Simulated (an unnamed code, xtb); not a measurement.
# Relative energy of two structures of CH6GaSi2+

Structure I: a singlet given by its coordinates. Structure II: a singlet given by its coordinates. Both are isolated ions in the gas phase, relaxed with PBE0-D3(BJ)/pcseg-1.

I (Å):

```xyz
10

C     0.7461   -1.0504   -0.1847
Ga   -0.3538    0.0188    0.9886
Si   -1.5572    1.2658    2.5335
Si   -1.4103    2.9857    1.1312
H     0.6976   -0.6659   -1.2099
H     0.3843   -2.0866   -0.1708
H     1.7852   -1.0340    0.1669
H    -2.9617    0.7521    2.4305
H    -0.0650    3.4499    0.6925
H    -2.4759    3.9885    0.8717
```

Close contacts (Å): C1–Ga2 1.93, Ga2–Si3 2.32, Si3–Si4 2.22, C1–H5 1.10, C1–H6 1.10, C1–H7 1.10, Si3–H8 1.50, Si4–H9 1.49, Si4–H10 1.49.

II (Å):

```
atom    x (Å)    y (Å)    z (Å)
   C   0.5815  -0.1337   1.2731
  Ga   2.6216   0.9279   1.5640
  Si   0.0880  -1.4930  -2.0573
  Si  -0.2610  -0.0143  -0.2665
   H  -1.2452  -2.0554  -2.3964
   H   1.0406  -2.5217  -1.5634
   H   0.6534  -0.6811  -3.1684
   H   0.1339   0.4056   2.1203
   H   0.9764  -1.1211   1.5482
   H  -1.0887   1.2080  -0.4448
```

Close contacts (Å): C1–Ga2 2.32, C1–Si4 1.76, Si3–Si4 2.35, C1–H8 1.10, C1–H9 1.10, Si3–H5 1.49, Si3–H6 1.49, Si3–H7 1.49, Si4–H10 1.49.

Question: Estimate E(II) − E(I) at the level CCSD(T)/def2-SVP + ΔMP2/def2-TZVPP.

Answer: Calculated at CCSD(T)/def2-SVP + ΔMP2/def2-TZVPP: E(II) − E(I) = −39.6 kJ/mol, so structure II lies lower.

How the difference moves with the method:

```json
{"level": "PBE0-D3(BJ)/pcseg-1", "geometry": "PBE0-D3(BJ)/pcseg-1", "E(II) − E(I) (kJ/mol)": "−35.7", "departure from the last row (kJ/mol)": "+4.0", "job, with rough time for the two": "optimisation, 4.4 min"}
{"level": "HF/def2-SVP", "geometry": "PBE0-D3(BJ)/pcseg-1", "E(II) − E(I) (kJ/mol)": "−72.3", "departure from the last row (kJ/mol)": "−32.7", "job, with rough time for the two": "part of the CCSD(T) run"}
{"level": "MP2/def2-SVP", "geometry": "PBE0-D3(BJ)/pcseg-1", "E(II) − E(I) (kJ/mol)": "−27.1", "departure from the last row (kJ/mol)": "+12.5", "job, with rough time for the two": "part of the CCSD(T) run"}
{"level": "CCSD(T)/def2-SVP", "geometry": "PBE0-D3(BJ)/pcseg-1", "E(II) − E(I) (kJ/mol)": "−38.0", "departure from the last row (kJ/mol)": "+1.6", "job, with rough time for the two": "single point"}
{"level": "CCSD(T)/def2-SVP + ΔMP2/def2-TZVPP", "geometry": "PBE0-D3(BJ)/pcseg-1", "E(II) − E(I) (kJ/mol)": "−39.6", "departure from the last row (kJ/mol)": "", "job, with rough time for the two": "single point, 2.2 min"}
```

The levels shown agree on the order. The largest departure from CCSD(T)/def2-SVP + ΔMP2/def2-TZVPP is that of HF/def2-SVP, 32.7 kJ/mol. Levels run at GFN2-xTB geometries aren't shown. The last row adds to CCSD(T) the change of the MP2 difference between the two basis sets, here −1.6 kJ/mol.

With harmonic frequencies from PBE0-D3(BJ)/pcseg-1 (ideal gas, rigid rotor, one conformer each, 298.15 K, 1 atm): on the last row, ΔE + ΔZPE = −44.6 kJ/mol. A mode under 50 cm⁻¹ makes harmonic enthalpies and free energies unreliable, so none is given.

The correlated steps freeze 20 core orbitals; the filled d shell of Ga is correlated, in a basis made for valence electrons. Codes used: unnamed code; the last row on 2 threads of AMD EPYC (Zen 3) on a shared host.

Cost: 14 timed runs behind this (inputs of 10 atoms), on 2 threads of AMD EPYC (Zen 3). The machines were shared, so the times are rough. The unnamed code was a development build.
